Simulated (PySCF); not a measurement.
Geometries of 3 isomers of CH7ClGeSi, from PySCF, PBE0-D3(BJ)/def2-SVP geometry optimisation, gas phase. One conformer each, no zero-point energy, no frequencies.

Question: Which is lowest in electronic energy at this level?
A.
```xyz
11
angstrom
Si    -1.607    1.267   -0.337
C      0.062    2.138   -0.145
Cl     0.248    3.305   -1.511
Ge     1.628    0.940   -0.140
H     -2.707    2.274   -0.372
H     -1.605    0.473   -1.599
H     -1.807    0.348    0.827
H      0.072    2.729    0.784
H      1.648    0.155   -1.460
H      2.900    1.790   -0.004
H      1.510   -0.033    1.051
```
B.
```xyz
11
angstrom
Si    -0.153    0.171   -0.732
Ge     1.802    0.049    0.623
C      3.234    1.035   -0.310
Cl     3.299    0.527   -2.024
H     -0.380    1.591   -1.140
H     -0.001   -0.679   -1.948
H     -1.341   -0.300    0.044
H      2.267   -1.404    0.829
H      1.591    0.700    2.008
H      4.219    0.842    0.138
H      3.045    2.117   -0.286
```
C.
```xyz
11
angstrom
Cl    -1.391   -1.998   -0.437
C     -1.674   -0.353    0.217
Si    -0.304    0.813   -0.388
Ge     1.813   -0.140    0.141
H     -2.671   -0.027   -0.110
H     -1.680   -0.427    1.315
H     -0.477    2.136    0.292
H     -0.445    1.011   -1.862
H      2.921    0.926    0.036
H      1.791   -0.671    1.588
H      2.156   -1.299   -0.808
```

Answer: C. That is `ClC[SiH2][GeH3]`, 2.8 kcal/mol below the next.

```json
{"SMILES": "ClC[SiH2][GeH3]", "atoms numbered as above": "[Cl:1][CH2:2][SiH2:3][GeH3:4]", "E (Eh)": "-2867.90039", "relative (kcal/mol)": "0.0", "relative (kJ/mol)": "0.0", "dipole (D)": "1.51"}
{"SMILES": "[SiH3][GeH2][CH2]Cl", "atoms numbered as above": "[SiH3:1][GeH2:2][CH2:3][Cl:4]", "E (Eh)": "-2867.89588", "relative (kcal/mol)": "2.8", "relative (kJ/mol)": "11.8", "dipole (D)": "1.49"}
{"SMILES": "[SiH3][C@H](Cl)[GeH3]", "atoms numbered as above": "[SiH3:1][C@H:2]([Cl:3])[GeH3:4]", "E (Eh)": "-2867.88581", "relative (kcal/mol)": "9.1", "relative (kJ/mol)": "38.3", "dipole (D)": "1.36"}
```

Timing: 3 timed runs behind this (PBE0-D3(BJ)/def2-SVP geometry optimisation; inputs of 11 atoms) took 50 s of wall time each, on one thread of AMD EPYC or Arm Neoverse V1 (where recorded). Some hosts were shared with other jobs.
